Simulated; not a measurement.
Steps of a relaxation of C6H16F2N2Ti, SMILES `CC[N](C)[Ti]([F])([F])[N](C)CC` with RKS PBE-D4/def2-SVP.

```sh
$ dft run in.yaml --threads 11 --pin off --events-out ev --progress --plain --max-ram 174080MiB --backend cuda --devices 0, --max-vram 75GiB
```

```yaml
crystal:
  periodic: [false, false, false]
  atoms:
    - {symbol: C, position_ang: [-1.020700, 1.290200, -2.253300]}
    - {symbol: C, position_ang: [0.418100, 1.440500, -1.980200]}
    - {symbol: N, position_ang: [0.796400, 0.390100, -1.061700]}
    - {symbol: C, position_ang: [2.361000, 0.305900, -0.998700]}
    - {symbol: Ti, position_ang: [0.205400, 0.921600, 0.821900]}
    - {symbol: F, position_ang: [-0.753300, 2.611100, 0.786100]}
    - {symbol: F, position_ang: [1.752100, 1.183500, 1.989400]}
    - {symbol: N, position_ang: [-0.975000, -0.517000, 1.620100]}
    - {symbol: C, position_ang: [-2.331600, -0.338500, 1.071600]}
    - {symbol: C, position_ang: [-0.459100, -1.837200, 1.275700]}
    - {symbol: C, position_ang: [0.787900, -2.120000, 2.079000]}
    - {symbol: H, position_ang: [-1.344600, 2.115400, -2.989600]}
    - {symbol: H, position_ang: [-1.355600, 0.358600, -2.694700]}
    - {symbol: H, position_ang: [-1.681000, 1.506300, -1.320400]}
    - {symbol: H, position_ang: [0.642400, 2.425800, -1.538500]}
    - {symbol: H, position_ang: [0.970800, 1.378300, -2.928100]}
    - {symbol: H, position_ang: [2.704600, 0.020100, -1.984500]}
    - {symbol: H, position_ang: [2.719300, 1.283300, -0.667500]}
    - {symbol: H, position_ang: [2.576900, -0.486800, -0.245700]}
    - {symbol: H, position_ang: [-2.338300, -0.485500, -0.057600]}
    - {symbol: H, position_ang: [-3.085300, -1.059800, 1.464200]}
    - {symbol: H, position_ang: [-2.666100, 0.641400, 1.217600]}
    - {symbol: H, position_ang: [-1.174500, -2.617800, 1.425300]}
    - {symbol: H, position_ang: [-0.216700, -1.839800, 0.159900]}
    - {symbol: H, position_ang: [1.228100, -3.144700, 1.809700]}
    - {symbol: H, position_ang: [1.566500, -1.334800, 1.831800]}
    - {symbol: H, position_ang: [0.570700, -2.120700, 3.181800]}
basis:
  gaussian: {orbitals: def2-SVP}
hamiltonian: {xc: pbe, dispersion: d4}
relax: {f_tol: 0.03, max_steps: 200}
```

Positions (Å) and forces (eV/Å) along the path, 6 of 20 steps:

```xyz
27
step=1 energy=-37978.8165 eV
C    -1.021    1.290   -2.253   -2.969    2.739   -0.082
C     0.418    1.440   -1.980    0.077   -0.536    0.310
N     0.796    0.390   -1.062    2.114    0.253    2.460
C     2.361    0.306   -0.999   -2.902   -0.691    1.134
Ti    0.205    0.922    0.822    0.288    1.552    1.359
F    -0.753    2.611    0.786    1.344   -2.754   -0.070
F     1.752    1.183    1.989   -2.332   -0.609   -2.033
N    -0.975   -0.517    1.620    0.040    1.132   -1.387
C    -2.332   -0.339    1.072    1.018   -1.795   -1.157
C    -0.459   -1.837    1.276    1.450    1.040   -0.927
C     0.788   -2.120    2.079    1.146   -0.809   -0.073
H    -1.345    2.115   -2.990    0.189   -0.781    0.678
H    -1.356    0.359   -2.695    0.138   -0.870   -0.191
H    -1.681    1.506   -1.320    0.893   -0.346   -1.040
H     0.642    2.426   -1.538    0.040    0.625   -0.109
H     0.971    1.378   -2.928    0.477   -0.133   -0.352
H     2.705    0.020   -1.984    0.495   -0.174   -0.721
H     2.719    1.283   -0.667    0.684    0.367    0.020
H     2.577   -0.487   -0.246    0.390    0.236   -0.271
H    -2.338   -0.485   -0.058   -0.060   -0.119    0.473
H    -3.085   -1.060    1.464    0.193    0.032    0.253
H    -2.666    0.641    1.218   -0.856    2.217    0.609
H    -1.175   -2.618    1.425   -1.278   -0.910    0.331
H    -0.217   -1.840    0.160   -0.118   -0.313    0.515
H     1.228   -3.145    1.810   -0.360    0.993    0.230
H     1.567   -1.335    1.832   -0.293   -0.514    0.534
H     0.571   -2.121    3.182    0.193    0.166   -0.495
27
step=2 energy=-37980.4361 eV
C    -1.075    1.357   -2.248   -1.241    0.597   -0.023
C     0.394    1.458   -1.950    0.540    0.111    0.042
N     0.827    0.507   -0.911    1.453    0.382    0.700
C     2.350    0.300   -0.918   -1.608    0.298    0.233
Ti    0.179    0.952    0.862    0.192    0.703    0.598
F    -0.798    2.494    0.774    0.603   -1.090    0.056
F     1.692    1.107    1.885   -1.071   -0.197   -0.687
N    -0.953   -0.497    1.469    0.101    0.300   -0.749
C    -2.339   -0.318    1.014    0.278   -0.906   -0.334
C    -0.423   -1.846    1.226    0.241    0.287   -0.523
C     0.828   -2.124    2.050    0.424   -0.177    0.094
H    -1.396    2.118   -3.015    0.254   -0.341    0.304
H    -1.376    0.362   -2.622    0.083   -0.163   -0.010
H    -1.699    1.585   -1.339    0.311   -0.108   -0.355
H     0.639    2.515   -1.651   -0.002   -0.152   -0.114
H     0.974    1.279   -2.888    0.034   -0.098    0.096
H     2.643   -0.060   -1.920    0.153   -0.046   -0.158
H     2.881    1.258   -0.677   -0.021   -0.277   -0.161
H     2.632   -0.463   -0.163   -0.045    0.079   -0.104
H    -2.455   -0.524   -0.095    0.010    0.049    0.415
H    -3.035   -1.027    1.537    0.179    0.193   -0.027
H    -2.683    0.701    1.199   -0.162    0.528    0.154
H    -1.195   -2.601    1.457   -0.283   -0.145    0.166
H    -0.198   -1.976    0.120   -0.079    0.011    0.391
H     1.258   -3.130    1.813   -0.175    0.312    0.045
H     1.629   -1.366    1.867   -0.204   -0.167    0.074
H     0.597   -2.093    3.138    0.034    0.017   -0.122
27
step=5 energy=-37980.9417 eV
C    -1.046    1.399   -2.135   -0.153   -0.014   -0.077
C     0.470    1.573   -1.987    0.056    0.035   -0.094
N     1.002    0.947   -0.781   -0.119   -0.050    0.253
C     2.318    0.357   -0.884    0.387   -0.028   -0.290
Ti    0.141    1.050    0.919    0.101    0.051   -0.044
F    -0.936    2.466    0.941    0.024   -0.060    0.022
F     1.478    1.053    2.100   -0.139   -0.044   -0.096
N    -0.913   -0.520    1.172    0.063    0.055   -0.009
C    -2.346   -0.395    0.973   -0.117   -0.045   -0.046
C    -0.399   -1.882    1.091    0.012   -0.039   -0.057
C     0.831   -2.120    1.969   -0.001    0.006    0.051
H    -1.396    1.916   -3.060    0.016   -0.110    0.200
H    -1.322    0.318   -2.213    0.087    0.272    0.042
H    -1.595    1.843   -1.272    0.119   -0.061   -0.196
H     0.730    2.666   -2.018   -0.049   -0.150   -0.009
H     0.970    1.120   -2.879   -0.025    0.026    0.103
H     2.406   -0.323   -1.780   -0.072    0.210    0.272
H     3.138    1.130   -0.980   -0.273   -0.250    0.019
H     2.554   -0.259    0.012   -0.010    0.122   -0.070
H    -2.676   -0.729   -0.049    0.046    0.021    0.138
H    -2.915   -1.007    1.718    0.059    0.057   -0.064
H    -2.670    0.661    1.095    0.034   -0.072   -0.014
H    -1.202   -2.585    1.417   -0.020    0.009   -0.001
H    -0.173   -2.162    0.029   -0.014    0.026    0.032
H     1.200   -3.161    1.857   -0.023    0.051   -0.019
H     1.666   -1.433    1.722   -0.013   -0.021    0.004
H     0.582   -1.951    3.037    0.022    0.001   -0.048
27
step=12 energy=-37981.0982 eV
C    -0.971    1.278   -1.993   -0.057   -0.007    0.035
C     0.549    1.138   -1.953    0.150   -0.048    0.071
N     1.090    0.964   -0.605    0.092    0.001   -0.167
C     2.523    0.700   -0.583   -0.109    0.025   -0.002
Ti    0.068    1.067    0.994    0.020   -0.031    0.010
F    -1.020    2.479    1.007    0.003   -0.002   -0.005
F     1.270    1.015    2.304   -0.015    0.009   -0.008
N    -1.032   -0.480    1.093   -0.036   -0.018   -0.029
C    -2.478   -0.331    1.103    0.035   -0.008   -0.014
C    -0.577   -1.849    0.888    0.111   -0.072    0.005
C     0.849   -2.102    1.400   -0.054    0.157    0.011
H    -1.316    1.449   -3.034    0.018   -0.016    0.063
H    -1.469    0.358   -1.615    0.044    0.083   -0.036
H    -1.316    2.135   -1.375    0.029   -0.078   -0.057
H     1.022    2.039   -2.430   -0.045   -0.104    0.063
H     0.861    0.267   -2.591   -0.033    0.097    0.081
H     2.776   -0.273   -1.077   -0.016    0.089    0.026
H     3.089    1.499   -1.123   -0.016   -0.033    0.018
H     2.898    0.667    0.461   -0.043   -0.007   -0.062
H    -2.947   -0.681    0.148    0.012    0.005    0.024
H    -2.943   -0.921    1.929    0.004    0.004   -0.004
H    -2.762    0.732    1.241    0.005   -0.007   -0.001
H    -1.279   -2.537    1.426    0.095    0.065   -0.060
H    -0.647   -2.132   -0.200   -0.007    0.037    0.176
H     1.124   -3.167    1.260   -0.006    0.009    0.007
H     1.605   -1.492    0.852   -0.169   -0.103    0.084
H     0.931   -1.853    2.484   -0.013   -0.048   -0.227
27
step=13 energy=-37981.1136 eV
C    -0.947    1.221   -1.981   -0.056    0.005   -0.018
C     0.573    1.085   -1.934    0.109   -0.037    0.106
N     1.109    0.963   -0.580    0.117   -0.006   -0.148
C     2.551    0.763   -0.543   -0.138    0.018   -0.017
Ti    0.066    1.063    1.004    0.002   -0.006    0.007
F    -1.017    2.479    0.996    0.009    0.001    0.007
F     1.246    1.018    2.335   -0.007   -0.002   -0.003
N    -1.054   -0.471    1.089   -0.016   -0.028   -0.022
C    -2.497   -0.307    1.130    0.032   -0.006   -0.012
C    -0.621   -1.845    0.883    0.121   -0.136   -0.011
C     0.840   -2.099    1.291   -0.066    0.203    0.005
H    -1.290    1.355   -3.028    0.012   -0.013    0.047
H    -1.444    0.316   -1.572    0.025    0.042   -0.021
H    -1.293    2.098   -1.395    0.021   -0.052   -0.033
H     1.044    1.968   -2.439   -0.023   -0.053    0.031
H     0.888    0.193   -2.537   -0.018    0.063    0.042
H     2.850   -0.195   -1.040   -0.012    0.064    0.024
H     3.089    1.588   -1.073   -0.015   -0.025    0.016
H     2.913    0.738    0.504   -0.013   -0.008   -0.020
H    -2.988   -0.659    0.188    0.010    0.006    0.020
H    -2.949   -0.889    1.969    0.005    0.005   -0.005
H    -2.767    0.758    1.269    0.003   -0.007   -0.003
H    -1.286   -2.519    1.486    0.116    0.087   -0.087
H    -0.775   -2.152   -0.192    0.014    0.054    0.215
H     1.097   -3.169    1.157   -0.008    0.011    0.013
H     1.552   -1.508    0.665   -0.188   -0.116    0.127
H     1.009   -1.822    2.359   -0.035   -0.062   -0.259
27
step=20 energy=-37981.1533 eV
C    -0.851    1.049   -2.004    0.001    0.006   -0.003
C     0.670    1.004   -1.882    0.002    0.000    0.001
N     1.148    0.987   -0.508   -0.003    0.003   -0.005
C     2.594    0.926   -0.396    0.001   -0.001    0.000
Ti    0.054    1.045    1.042   -0.001    0.002   -0.001
F    -0.997    2.485    1.016    0.001   -0.002    0.000
F     1.182    0.963    2.419    0.000    0.000    0.000
N    -1.110   -0.455    1.074    0.002   -0.003   -0.002
C    -2.541   -0.248    1.201   -0.002   -0.001    0.002
C    -0.735   -1.855    0.969    0.006   -0.004   -0.003
C     0.773   -2.087    0.889    0.001    0.013    0.003
H    -1.151    1.120   -3.069    0.003   -0.002    0.004
H    -1.315    0.139   -1.575   -0.003   -0.003    0.001
H    -1.270    1.929   -1.474    0.002    0.000    0.000
H     1.112    1.885   -2.412    0.001   -0.002    0.002
H     1.063    0.105   -2.423   -0.002    0.000    0.000
H     3.006   -0.001   -0.864    0.000    0.003    0.002
H     3.080    1.792   -0.906   -0.002   -0.002    0.001
H     2.904    0.937    0.667   -0.001    0.000   -0.003
H    -3.096   -0.648    0.316    0.001    0.000    0.001
H    -2.952   -0.764    2.102    0.000    0.000   -0.001
H    -2.777    0.830    1.287    0.000    0.000    0.000
H    -1.147   -2.406    1.853    0.006    0.004   -0.009
H    -1.235   -2.314    0.077    0.010    0.003    0.011
H     0.997   -3.172    0.893   -0.001    0.000   -0.002
H     1.199   -1.650   -0.036   -0.010   -0.008    0.016
H     1.292   -1.628    1.756   -0.011   -0.005   -0.016
```

Run time 69 s (11 threads of an AMD EPYC 7R13 on a shared host and a whole NVIDIA H100 80 GB); peak host memory 0.94 GiB.
